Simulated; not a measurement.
All-electron atom: Np+ in [Rn] 5f4 6d1 7s1 (the NIST ground configuration). Method: scalar-relativistic Kohn-Sham, Slater X-alpha with alpha = 0.667, spin-polarised, spherical densities, finite nucleus; open shells are filled with parallel spins first (spin-orbit coupling, left out, can overturn this in heavy ions); Fermi nuclear charge, rms radius 5.7436 fm; computed with a radial shooting solver on a logarithmic mesh with Libxc functionals.

Unscreened Slater integrals over Kohn-Sham orbitals (hartree). They are taken over the spin-up orbitals.

integral      value
F0(6d,6d)   0.30808
F2(6d,6d)   0.16052
F4(6d,6d)   0.10564
F0(6d,7s)   0.26756
G2(6d,7s)   0.10730
F0(6d,5f)   0.38194
F2(6d,5f)   0.12636
F4(6d,5f)  0.067997
G1(6d,5f)  0.082753
G3(6d,5f)  0.058960
G5(6d,5f)  0.043567
F0(6d,6p)   0.36890
F2(6d,6p)   0.16514
G1(6d,6p)   0.17231
G3(6d,6p)   0.10740
F0(7s,7s)   0.24492
F0(7s,5f)   0.30571
G3(7s,5f)  0.022564
F0(7s,6p)   0.29808
G1(7s,6p)  0.030863
F0(5f,5f)   0.65472
F2(5f,5f)   0.31906
F4(5f,5f)   0.20590
F6(5f,5f)   0.15026
F0(5f,6p)   0.55477
F2(5f,6p)   0.25433
G2(5f,6p)   0.18243
G4(5f,6p)   0.13197
F0(6p,6p)   0.50599
F2(6p,6p)   0.27570

Derived for the open shells (J is the average intra-shell exchange parameter used in DFT+U). 5f: F4/F2 = 0.645, F6/F2 = 0.471, J = (286 F2 + 195 F4 + 250 F6)/6435 = 0.02626 hartree. 6d: Racah B = F2/49 - 5 F4/441 = 0.002078 hartree, C = 35 F4/441 = 0.008384 hartree, C/B = 4.03, F4/F2 = 0.658, J = (F2 + F4)/14 = 0.01901 hartree.

The run behind this took 0.45 s on one thread (processor not recorded).
